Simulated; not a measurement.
Two structures of CH6O2SSi, closed shell, reached by relaxing down either side of one saddle point (PBE0-D4/def2-TZVP). Energies are electronic, without zero-point energy. Basis: def2-TZVPP and def2-QZVPP; cores frozen in the correlated methods. Extrapolation: Hartree–Fock as exp(−7.88 √X), correlation as X^−2.97. First:

```xyz
11
angstrom
H -0.2655 -1.9756 -0.4239
S -0.7673 -0.9384 -1.1517
C -0.0413 0.3286 -0.1655
Si -0.4247 2.1339 -0.7139
O 0.6590 0.1280 0.8049
H 0.9898 -1.7087 1.2235
O 0.8663 -2.6575 1.0538
H -1.2785 2.1286 -1.9267
H 0.8749 2.7936 -0.9820
H -1.1193 2.7929 0.4178
H 0.5065 -3.0254 1.8638
```

Second:

```csv
atom,x (Å),y (Å),z (Å)
H1,0.1780,-2.5608,0.1636
S2,-0.8499,-0.9297,-1.1734
C3,-0.1251,0.2455,-0.2813
Si4,-0.3955,2.0892,-0.6753
O5,0.6693,0.0503,0.7428
H6,0.7854,-0.9284,0.9306
O7,0.7819,-2.5730,0.9317
H8,-1.2557,2.2077,-1.8714
H9,0.9303,2.7169,-0.9067
H10,-1.0386,2.7207,0.5053
H11,0.3199,-3.0385,1.6341
```

Question: Which bonds change from the first to the second?

Answer: CH₄OSSi ([O][C]([SiH3])[SH]) + H₂O → CH₄OSSi ([OH][C]([SiH3])[S]) + H₂O; bonds formed: H1–O7, O5–H6; bonds broken: H1–S2, H6–O7.

Question: Give the saddle point's structure and its height above each. (To be estimated.)

Answer: Computed: 12.26 kcal/mol above the first and 15.19 kcal/mol above the second (CCSD(T) at an estimated basis limit (MP2 extrapolated from triple and quadruple zeta, plus CCSD(T) − MP2 in triple zeta)).
```tsv
atom	x (Å)	y (Å)	z (Å)
H1	0.0066	-2.1299	-0.0556
S2	-0.7744	-1.0511	-1.0584
C3	-0.0308	0.2060	-0.1679
Si4	-0.3994	2.0177	-0.6614
O5	0.7440	0.0324	0.8015
H6	0.8866	-1.3291	1.0145
O7	0.7516	-2.3889	0.8406
H8	-1.2586	2.0614	-1.8670
H9	0.8988	2.6917	-0.9120
H10	-1.0818	2.6598	0.4904
H11	0.2574	-2.7702	1.5754
```

The T1 diagnostic stays at or below 0.018.

Labels in which every atom is bracketed show which atoms are joined, not bond orders.

For scale, one of the runs: CCSD(T)/def2-TZVPP, 261 basis functions, launched by `dft run in.yaml --threads 8 --pin off --events-out ev --progress --plain --max-ram 19148MiB`. The run took 25 s on 8 CPU threads of an Intel Xeon 6975P-C (shared host), with 6.6 GiB of host memory at its peak.
